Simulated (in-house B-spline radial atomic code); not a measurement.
Checks on a self-consistent run for the uranium ion U⁷⁺, [Kr] 4d9 4f14 5s2 5p6 5d10 6s2 6p5 9s1. Computed with an all-electron radial atomic-structure program (B-spline basis): Dirac-Hartree-Fock, average of configuration, Fermi nucleus of rms radius 5.8571 fm.

```csv
orbital,q,ε (Eh),<1/r>,<r²>,small-component weight
1s1/2,2,-4284.36853,122.408,0.000262035,0.12726
2s1/2,2,-811.43868,30.9605,0.00385737,0.030016
2p1/2,2,-781.67695,30.8807,0.00266408,0.03013
2p3/2,4,-640.86940,22.7771,0.0038257,0.025495
3s1/2,2,-211.77738,11.2825,0.0248942,0.010328
3p1/2,2,-198.28150,11.1791,0.022408,0.010272
3p3/2,4,-165.48109,9.04618,0.0284835,0.0089282
3d3/2,4,-144.19338,8.92203,0.0214899,0.0087701
3d5/2,6,-137.58787,8.49032,0.0231151,0.0084294
4s1/2,2,-59.17792,4.83693,0.114902,0.0037437
4p1/2,2,-53.01860,4.72661,0.114701,0.0036444
4p3/2,4,-44.30261,4.01732,0.140817,0.0031648
4d3/2,3.6,-34.57659,3.82189,0.141876,0.002932
4d5/2,5.4,-32.95830,3.67187,0.150412,0.0028081
4f5/2,6,-20.01535,3.41145,0.141125,0.0024667
4f7/2,8,-19.59701,3.35563,0.145135,0.0024161
5s1/2,2,-16.93060,2.14945,0.488745,0.0012005
5p1/2,2,-14.41341,2.04279,0.529542,0.0011129
5p3/2,4,-12.27841,1.78915,0.643188,0.00095511
5d3/2,4,-8.39784,1.60723,0.785205,0.00080897
5d5/2,6,-8.06070,1.55204,0.830685,0.00077055
6s1/2,2,-5.60612,0.987858,2.04041,0.00035487
6p1/2,1.6667,-4.70312,0.919546,2.33719,0.00031816
6p3/2,3.3333,-4.19567,0.823181,2.79285,0.0002723
9s1/2,1,-0.98095,0.217776,42.3208,3.9028e-05
```

Electron-electron repulsion V_ee = 9600.3520 hartree.

Task: What total energy follows from the eigenvalues?

Result: The eigenvalues count the repulsion twice, so E = Σqε - V_ee = -18411.486 - 9600.352 = -28011.837 hartree; the run printed -28011.837.

Task: Does the Dirac virial theorem hold?

Result: For a point nucleus E = -2c²Σq·w, with w the small-component weight. Here Σq·w = 0.74514 and c = 137.0360, so the ratio E/(-2c²Σq·w) is 1.000935; the finite nucleus accounts for the departure from 1.

Task: What diamagnetic shielding (Lamb formula) and susceptibility (Langevin formula) do the radii give?

Result: σ = (α²/3)Σq<1/r> = 781.194/(3·137.036²) = 13867 ppm, and χ = -0.79199×10⁻⁶·Σq<r²> = -61.11×10⁻⁶ cm³/mol with Σq<r²> = 77.156 bohr². Both are non-relativistic formulas without the paramagnetism of open shells; for so heavy an element the full relativistic shielding is larger by tens of per cent and can be twice as large.

Time and hardware: the run behind this needed 1.6 s of wall time on one thread (processor not recorded).
